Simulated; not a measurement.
# Match the barriers

Saddle point of C$_{2}$H$_{8}$OSi, closed shell (C₂H₈OSi (CC[SiH2]O) → SiH₂O ([O][SiH2]) + C₂H₆ (CC); bonds formed: C2–H5; bonds broken: Si1–C2, O4–H5), PBE0-D4/def2-TZVP structure:

Si1  (-1.297, 0.104, 1.015)
C2  (0.598, -0.246, 0.186)
C3  (0.792, 0.028, -1.297)
O4  (-0.977, 1.612, 1.314)
H5  (0.101, 0.882, 0.722)
H6  (-1.409, -0.901, 2.106)
H7  (-2.138, -0.339, -0.132)
H8  (1.522, -0.160, 0.768)
H9  (0.292, -1.293, 0.363)
H10  (-0.147, -0.084, -1.844)
H11  (1.522, -0.650, -1.742)
H12  (1.142, 1.049, -1.458)
(Å)

Basis: def2-TZVPP, with def2-QZVPP for the basis limit; cores frozen in the correlated methods. B3LYP uses VWN-RPA correlation. Extrapolation: Hartree–Fock as exp(−7.88 √X), correlation as X^−2.97. Four methods, as single points on the PBE0-D4 structures, gave these electronic barriers from the start structure: 59.89, 67.43, 74.31, 84.93 kcal/mol.

Question: The methods were, in alphabetical order, B3LYP-D4, BHLYP-D4, HF, PBE-D4. Which gave which? (A judgement: the text doesn't fix the answer.)

Answer: By the calculation: PBE-D4 59.89; B3LYP-D4 67.43; BHLYP-D4 74.31; HF 84.93 kcal/mol. For comparison, CCSD(T) at an estimated basis limit (MP2 extrapolated from triple and quadruple zeta, plus CCSD(T) − MP2 in triple zeta) gives 68.65 kcal/mol.

T1 diagnostic: at most 0.018.

Labels in which every atom is bracketed show which atoms are joined, not bond orders.

For scale, one of the runs: CCSD(T)/def2-TZVPP, 247 basis functions, launched by `dft run in.yaml --threads 4 --pin off --events-out ev --progress --plain --max-ram 9574MiB`. Time: 2.1 min of wall clock on 4 CPU threads of an Intel Xeon Platinum 8175M; the host was shared. Peak host memory: 5.1 GiB.
